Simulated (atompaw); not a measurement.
# Pseudopotential generation for chlorine: PAW (atompaw), PBEsol, scalar-relativistic.

- Element: chlorine
- Generator: atompaw 4.2.0.5
- Type: PAW
- Functional: PBEsol
- Relativity: scalar-relativistic
- Frozen core: [Ne]
- Valence charge: 7
- Reference configuration: 3s2 3p3 (charge +2)
- Partial waves: 3s (bound): rc 1.00 bohr; 3s channel at 0.1 Ry: rc 1.35 bohr; 3p (bound): rc 1.35 bohr; 3p channel at -1.85 Ry: rc 1.35 bohr; 3d channel at 0.2 Ry: rc 1.35 bohr; 3d channel at 1.95 Ry: rc 1.15 bohr
- Local potential: vpsmatchnc scheme with l = 3 at 0 Ry, radius 1.10 bohr
- Core correction: smooth core density matched at 1.00 bohr
- Augmentation charge: sinc compensation charge, radius 1.05 bohr; PAW radius 1.35 bohr; waves and projectors: custom polynom2 7 10 vanderbiltortho

What the tests gave:

```json
{
  "Cutoffs needed": "70 Ry and over 300 Ry (the cutoffs (Ry, on a coarse ladder) from which the occupation-weighted sum of valence levels, in a spherical-Bessel basis at the reference potential, stays within 10 and 1 mRy of its value at 400 Ry)",
  "Ghost test": "ghost state, extra bound levels that the all-electron valence spectrum of the same l lacks: s at -178.6 eV; a true bound ghost makes a file unfit for plane-wave use (spherical-Bessel basis up to 400 Ry, 20 bohr box)",
  "Lowest eigenvalue of the overlap operator": "0.02 (s channel)",
  "Overlap eigenvalues printed by atompaw (projector basis)": "0.0051, 1.03, 46.2, 4.58e+03, 1.24e+04, 3.1e+04",
  "Share of each valence orbital outside the PAW sphere": "3s 53 %, 3p 62 %"
}
```

Generation and tests took about 1 s on one core of a shared server CPU.
